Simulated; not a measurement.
Species: CH₁₂N₂Si₃ (charge 0, singlet). 
Structure (B3LYP-D3(BJ)/def2-TZVP minimum search):
SMILES: C[SiH](N[SiH3])N[SiH3]
```xyz
18

Si    -0.3525    -0.4492     0.9978
C     -0.0815     1.1811     1.8642
N      1.0381    -0.7347     0.0102
Si     2.4735     0.2126    -0.1831
N     -1.7423    -0.4658    -0.0314
Si    -1.8046     0.1195    -1.6578
H     -0.5715    -1.5196     2.0040
H     -0.9379     1.4103     2.5016
H      0.8094     1.1626     2.4963
H      0.0252     1.9976     1.1466
H      1.0216    -1.5885    -0.5309
H      3.2133     0.3737     1.0929
H      3.3417    -0.4846    -1.1599
H      2.1708     1.5739    -0.6861
H     -2.5867    -0.8789     0.3366
H     -3.2208     0.3761    -2.0134
H     -1.2510    -0.8402    -2.6471
H     -1.0250     1.3738    -1.7723
```
Charge 0, spin multiplicity 1.

Basis-set convergence of Hartree-Fock and MP2 correlation energies (hartree) with the program. Cores are frozen in the correlated levels unless marked. Spin-orbit coupling is left out. Non-relativistic.

```json
[
 {"basis": "cc-pV(D+d)Z", "functions": "171", "E(HF)": "-1020.68797", "E(corr, MP2)": "-0.79003"},
 {"basis": "cc-pV(T+d)Z", "functions": "375", "E(HF)": "…", "E(corr, MP2)": "…"}
]
```

Problem. Fill in the missing entries.

Solution. 
- cc-pV(T+d)Z, E(HF): -1020.78873
- cc-pV(T+d)Z, E(corr, MP2): -0.98128
